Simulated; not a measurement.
`NB/N=C/O` and `BN=CO` differ in one atom or group.

PBE0-D4/def2-TZVP geometries, multiplicity 1. Each molecule was computed in one conformer, which needn't be the lowest.

```
                                                                                  property  `NB/N=C/O`
                                                         HOMO energy (PBE/def2-TZVPP) / eV       -5.95
                                        size of the dipole moment (ωB97M-V/def2-TZVPP) / D        1.04
                                                        LUMO energy (PBE0/def2-TZVPP) / eV       -0.27
                                                     LUMO energy (ωB97M-V/def2-TZVPP) / eV        1.90
ideal-gas entropy at 298 K and 1 bar (rigid rotor, harmonic PBE0-D4/def2-TZVP) / J/(mol·K)         312
                                                      HOMO–LUMO gap (PBE0/def2-TZVPP) / eV        7.14
```

Question: Give the same properties after the change, and the shifts. (Best estimate.)

Answer: the program gave:
| property | `BN=CO` | shift |
| --- | --- | --- |
| HOMO energy (PBE/def2-TZVPP) / eV | -6.54 | -0.59 |
| size of the dipole moment (ωB97M-V/def2-TZVPP) / D | 1.34 | 0.30 |
| LUMO energy (PBE0/def2-TZVPP) / eV | -0.16 | 0.11 |
| LUMO energy (ωB97M-V/def2-TZVPP) / eV | 1.65 | -0.25 |
| ideal-gas entropy at 298 K and 1 bar (rigid rotor, harmonic PBE0-D4/def2-TZVP) / J/(mol·K) | 287 | -25 |
| HOMO–LUMO gap (PBE0/def2-TZVPP) / eV | 7.66 | 0.52 |

With PBE0 the HOMO falls by 0.42 eV and the LUMO rises by 0.11 eV, so the gap widens by about 0.53 eV. PBE moves the HOMO by -0.59 eV and ωB97M-V by -0.27 eV. The zero-point energy changes by -52.0 kJ/mol with -6 modes. Dipoles are sizes alone; their direction can turn.

Positive LUMOs are unbound, so they and the gaps depend on the basis.

Wall-clock times of runs on species here (8 to 10 atoms): PBE0-D4/def2-TZVPP single point (2 runs), 3.5 to 3.6 s each; B97M-V/def2-TZVPP single point (2 runs), 11 to 12 s each; wB97M-V/def2-TZVPP single point (2 runs), 14 s each; PBE0-D4/def2-TZVP relaxation (2 runs), 36 to 37 s each; PBE0-D4/def2-TZVP vibrational analysis (2 runs), 2 to 2.7 min each. They ran on 2 threads of Arm Neoverse N1 or Arm Neoverse V1. The hosts were shared with other jobs. The program was a development build.
